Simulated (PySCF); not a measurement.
Compound: Hf(C5H4Me)Cl3, C6H7Cl3Hf (singlet state).
Bonds: Hf1–C2, Hf1–C4, Hf1–C5, Hf1–C6, Hf1–C7, Hf1–Cl15, Hf1–Cl16, Hf1–Cl17, C2–C3, C2–C4, C2–C7, C4–C5, C5–C6, C6–C7. Hydrogens: H8, H9, H10 on C3; H11 on C4; H12 on C5; H13 on C6; H14 on C7.

Computed by this run: PBE0-D3(BJ)/def2-SVP geometry optimisation, gas phase, def2 core potentials past Kr in PySCF 2.14.0; density fitting, grid level 1; the optimiser is geomeTRIC in internal coordinates, started from a GFN2-xTB structure with every atom displaced at random (about 0.03 Å).

Step 0: E = -45181.0951 eV
```
atom  x, y, z in Å  |  force x, y, z in eV/Å
Hf1    -0.2512   -0.4994   -1.4326   -1.834   2.063  -1.122
C2      0.3488    0.4766    0.6353    5.494   0.496   1.166
C3      1.2067    1.6844    0.6592    4.074  -1.085   2.355
C4     -0.9551    0.5138    0.6361   -8.704  -0.138   0.932
C5     -1.5247   -0.8557    0.6076    2.540   2.362   0.857
C6     -0.3966   -1.6717    0.6371    0.751  -0.004   1.044
C7      0.8059   -0.8769    0.6478   -4.678   0.568   0.040
H8      2.2608    1.4937    0.1751   -1.923   0.315   0.698
H9      1.4739    1.9888    1.7761   -0.607  -0.649  -1.981
H10     0.7882    2.5342    0.2223   -1.024   1.638  -1.060
H11    -1.6978    1.3792    0.7938    1.622  -0.967  -0.702
H12    -2.5252   -1.1494    0.7826   -1.242  -0.260  -0.295
H13    -0.4885   -2.7298    0.7367    0.319  -1.010  -0.180
H14     1.7444   -1.2113    0.7899    3.600  -1.197   0.157
Cl15    1.6914   -0.4174   -2.4810    3.084   0.032  -1.148
Cl16   -1.2185    1.4002   -2.4977   -0.106   0.087   0.348
Cl17   -1.2910   -2.0601   -2.6281   -1.363  -2.251  -1.110
```

Question: Estimate the geometry and energy of step 1. (The exact step hangs on the optimiser's Hessian estimate; all steps are aligned on step 0, rigid shifts and turns removed.)

Answer: E = -45182.6983 eV, largest force 1.876 eV/Å
```
atom  x, y, z in Å  |  force x, y, z in eV/Å
Hf1    -0.2871   -0.4929   -1.5020   -0.245   0.201  -1.626
C2      0.3502    0.5131    0.6840    1.327   0.134  -0.029
C3      1.2647    1.6962    0.7206    0.174   0.047   0.200
C4     -1.0392    0.5437    0.6558   -1.228  -1.402   0.209
C5     -1.5020   -0.8176    0.6403   -0.083   0.369   0.623
C6     -0.3886   -1.6832    0.6797    0.014   0.409   0.097
C7      0.7706   -0.8571    0.6606   -0.138  -0.088   0.522
H8      2.2328    1.4863    0.2525    0.024  -0.068  -0.220
H9      1.5025    1.9575    1.7634   -0.130   0.030   0.091
H10     0.8314    2.5874    0.2474   -0.073  -0.050  -0.058
H11    -1.7296    1.3744    0.7467    0.173   0.398  -0.277
H12    -2.5367   -1.1241    0.7828   -0.112  -0.020  -0.408
H13    -0.4462   -2.7716    0.7602    0.152   0.115  -0.201
H14     1.7942   -1.2116    0.7753    0.071   0.090  -0.272
Cl15    1.8430   -0.4150   -2.5813   -0.205  -0.056   0.476
Cl16   -1.2831    1.4236   -2.5016    0.094  -0.227   0.324
Cl17   -1.4054   -2.2096   -2.7241    0.185   0.117   0.547
```

The energy changes by -1.6032 eV. The first-order estimate −F·Δx gives -3.3189 eV and the mean of the old and new forces, exact on a quadratic surface, -1.6876 eV. The step makes an angle of 54° with the force vector and moves no atom by more than 0.211 Å.

What follows is the cost of the whole optimisation. Time: 10 min wall; peak memory 1.1 GiB. Hardware: one thread of an Arm Neoverse N1 (shared host).
